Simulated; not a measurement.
Reactions of `BC(Cl)C(=C)F`.

Computed with an electronic-structure code on PBE0-D4/def2-TZVP structures; ΔE is electronic, products minus reactants. CCSD(T)/CBS is the MP2 limit (def2-TZVPP, def2-QZVPP) plus CCSD(T) − MP2 in def2-TZVPP, frozen cores. This one scheme is used for every species. Functionals use def2-TZVPP. B3LYP here is the variant with VWN-RPA as its local correlation; programs differ in this. For Ga, Se outer-core shells are correlated without core-valence functions, which leaves a few kJ/mol of doubt a bond. Scalar relativity is left out up to krypton. Each species was taken in one conformer, which may not be the lowest. Close contacts that the SMILES don't draw, and that count in the energies: Cl···B 2.12 Å in `BC(Cl)C(=C)F`.

| reaction | CCSD(T)/CBS(def2) (kcal/mol) |
| --- | --- |
| `BC(Cl)C(=C)F` + `OCCO` → `BOCCO` + `C=C(F)CCl` | ? |
| `BC(Cl)C(=C)F` + `OB[SiH3]` → `BOB[SiH3]` + `C=C(F)CCl` | ? |
| `BC(Cl)C(=C)F` + H₂Se → `C=C(F)[SeH]` + `BCCl` | 8.8 |
| `BC(Cl)C(=C)F` + `COCN` → `BNCOC` + `C=C(F)CCl` | -31.0 |
| `BC(Cl)C(=C)F` + `N=C=N` → `BN=C=N` + `C=C(F)CCl` | ? |
| `BC(Cl)C(=C)F` + `NC(F)S` → `BNC(F)S` + `C=C(F)CCl` | -29.4 |
| `BC(Cl)C(=C)F` + `C[SiH2]O` → `C=C(F)O[SiH2]C` + `BCCl` | 7.8 |
| `BC(Cl)C(=C)F` + H₂ → `BCCl` + `C=CF` | -6.7 |
| `BC(Cl)C(=C)F` + `[OH][Ga]([Cl])[O][SiH3]` → `B[O][Ga]([Cl])[O][SiH3]` + `C=C(F)CCl` | -27.8 |

Question: Fill in the missing values. (An estimate is asked.)

Answer: the program gave: `BC(Cl)C(=C)F` + `OCCO` → `BOCCO` + `C=C(F)CCl`: -29.9 kcal/mol; `BC(Cl)C(=C)F` + `OB[SiH3]` → `BOB[SiH3]` + `C=C(F)CCl`: -22.0 kcal/mol; `BC(Cl)C(=C)F` + `N=C=N` → `BN=C=N` + `C=C(F)CCl`: -23.6 kcal/mol.

Largest T1 diagnostic: 0.017, for `N=C=N`.

Wall-clock times of runs on species here (2 to 13 atoms): PBE0-D4/def2-TZVPP single point (21 runs), 0.05 to 12 s each on 2 to 4 threads, plus one NVIDIA H100 GPU for 2 of the runs; PBE0-D4/def2-TZVP vibrational analysis (13 runs), 0.15 s to 6.2 min each on 2 to 4 threads, plus one NVIDIA H100 GPU for one of the runs. They ran on various AMD EPYC, Arm Neoverse and Intel Xeon processors (where recorded). Some hosts and some GPUs were shared with other jobs. The program was a development build.
